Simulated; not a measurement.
Reaction (ligand exchange at a B–C bond): `BC(=C)C[SiH3]` + `N[SiH]([SiH3])S` → `BN[SiH]([SiH3])S` + `C=CC[SiH3]`

Calculated with an electronic-structure code (gas phase, PBE0-D4/def2-TZVP geometries, no zero-point term in ΔE). CCSD(T)/CBS is the MP2 limit (def2-TZVPP, def2-QZVPP) plus CCSD(T) − MP2 in def2-TZVPP, frozen cores. DFT in def2-TZVPP. B3LYP here is the variant with VWN-RPA as its local correlation; programs differ in this. Each species was taken in one conformer, which may not be the lowest.

`BC(=C)C[SiH3]`:

Z-matrix (Å, degrees):
```
C
Si 1 1.884
C 1 1.500 2 110.3
H 1 1.094 2 107.6 3 -121.0
H 1 1.095 2 108.2 3 122.9
H 2 1.488 1 111.0 3 173.9
H 2 1.488 1 109.8 3 53.4
H 2 1.487 1 109.5 3 -65.7
C 3 1.344 1 121.5 2 99.0
B 3 1.542 1 121.2 2 -80.4
H 9 1.089 3 122.6 1 2.1
H 9 1.084 3 120.6 1 -178.1
H 10 1.197 3 119.2 1 177.8
H 10 1.198 3 121.3 1 -3.2
```

`N[SiH]([SiH3])S`:

Z-matrix (Å, degrees):
```
Si
Si 1 2.339
S 1 2.161 2 107.6
N 1 1.713 2 110.4 3 120.9
H 1 1.487 2 112.3 3 -120.7
H 2 1.488 1 112.1 3 168.7
H 2 1.489 1 109.6 3 47.9
H 2 1.489 1 109.2 3 -70.7
H 3 1.344 1 94.9 2 -47.7
H 4 1.007 1 120.7 2 -53.7
H 4 1.007 1 120.1 2 159.7
```

`BN[SiH]([SiH3])S`:

Cartesian coordinates in Å:
```
B 1.314 -1.212 1.047
N -0.017 -0.851 1.271
Si -1.042 0.055 0.185
Si 0.068 0.451 -1.833
S -1.699 1.899 1.052
H 1.835 -0.893 0.014
H 1.919 -1.826 1.877
H -0.425 -1.114 2.159
H -2.329 -0.667 0.002
H -0.908 1.115 -2.738
H 1.212 1.372 -1.603
H 0.553 -0.799 -2.474
H -0.482 2.470 1.042
```

`C=CC[SiH3]`:

```xyz
12

C     0.984   -1.401    1.124
C     0.292   -1.062    0.043
C     0.406    0.232   -0.685
Si   -1.086    1.338   -0.356
H     1.733   -0.740    1.549
H     0.826   -2.351    1.619
H    -0.450   -1.760   -0.342
H     0.465    0.068   -1.767
H     1.309    0.773   -0.385
H    -1.123    1.727    1.078
H    -1.016    2.568   -1.191
H    -2.341    0.610   -0.687
```

| level | ΔE (kcal/mol) |
| --- | --- |
| B3LYP-D4 | -29.4 |
| HF/def2-TZVPP | -28.7 |

Q: What does CCSD(T)/CBS give? (An estimate is asked.)

A: The calculation gave: -29.1 kcal/mol. The listed levels differ from it by -0.3, 0.4 kcal/mol.

Largest T1 diagnostic among the species: 0.013.

CCSD(T)/CBS has its own doubt, a few kJ/mol and more with outer-core shells, so smaller differences from it don't rank the levels.

Wall-clock times of runs on species here (11 to 14 atoms): PBE0-D4/def2-TZVPP single point (4 runs), 2.1 to 4.3 s each; B3LYP-D4/def2-TZVPP single point (4 runs), 3.3 to 6.5 s each; MP2/def2-QZVPP single point (4 runs), 21 to 35 s each; PBE0-D4/def2-TZVP relaxation (4 runs), 25 to 55 s each; CCSD(T)/def2-TZVPP single point (4 runs), 72 s to 3.9 min each; PBE0-D4/def2-TZVP vibrational analysis (3 runs), 2 to 3.2 min each. They ran on 4 threads of various Arm Neoverse and Intel Xeon processors. The hosts were shared, and the program was a development build.
